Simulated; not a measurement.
Reactions of `[OH][AlH][SiH3]`.

Isolated molecules relaxed with PBE0-D4/def2-TZVP; ΔE leaves out vibrations. CBS: MP2 limit from def2 TZ/QZ plus the TZ coupled-cluster correction, frozen cores. This one scheme is used for every species. Functionals use def2-TZVPP. For Ge outer-core shells are correlated without core-valence functions, which leaves a few kJ/mol of doubt a bond. Scalar relativity is left out up to krypton. One conformer a species, not always the lowest.

```csv
reaction,PBE-D4 (kcal/mol),ωB97M-V (kcal/mol)
`[OH][AlH][SiH3]` + H₂ → `[OH][AlH2]` + SiH₄,0.1,-5.0
`[OH][AlH][SiH3]` + `C=N` → `C=[N][AlH][SiH3]` + H₂O,11.3,13.7
`[OH][AlH][SiH3]` + `C=CCN` → `C=CCN[SiH3]` + `[OH][AlH2]`,-6.7,-12.2
`[OH][AlH][SiH3]` + `[SiH3]S` → `[SiH3][AlH][S][SiH3]` + H₂O,0.7,2.9
`[OH][AlH][SiH3]` + `[OH][GeH2][OH]` → `[OH][GeH]([OH])[SiH3]` + `[OH][AlH2]`,-1.0,-2.0
`[OH][AlH][SiH3]` + `CNC(C)C` → `[CH3][Al]([OH])[SiH3]` + `CC(C)N`,-19.3,-19.3
`[OH][AlH][SiH3]` + CH₃SH → `C[S][AlH][OH]` + SiH₄,-22.8,-26.4
`[OH][AlH][SiH3]` + `C=CO[SiH2][SiH3]` → `C=C[O][AlH][OH]` + `[SiH3][SiH2][SiH3]`,-16.5,-16.8
`[OH][AlH][SiH3]` + CH₃NH₂ → `C[NH][AlH][OH]` + SiH₄,-17.0,-22.1
`[OH][AlH][SiH3]` + `FC[SiH3]` → `FC[SiH2][SiH3]` + `[OH][AlH2]`,1.0,0.5
```

(1) Give the CCSD(T)/CBS values in the same order. (Best estimate.)

Largest T1 diagnostic: 0.015, for `C=[N][AlH][SiH3]`.

## Answers

(1) The program gave: -3.3, 13.4, -10.7, 1.5, -1.1, -19.3, -25.8, -16.7, -21.1, 1.1 kcal/mol.

Wall times of runs on species here (2 to 16 atoms): PBE0-D4/def2-TZVPP single point (25 runs), 0.05 to 4.7 s each; B97M-V/def2-TZVPP single point (23 runs), 0.15 to 15 s each; PBE0-D4/def2-TZVP relaxation (25 runs), 0.15 s to 3.9 min each; PBE0-D4/def2-TZVP vibrational analysis (23 runs), 0.15 s to 4.2 min each. They ran on 2 to 4 threads of various Arm Neoverse and Intel Xeon processors (where recorded). Some hosts were shared, and the program was a development build.
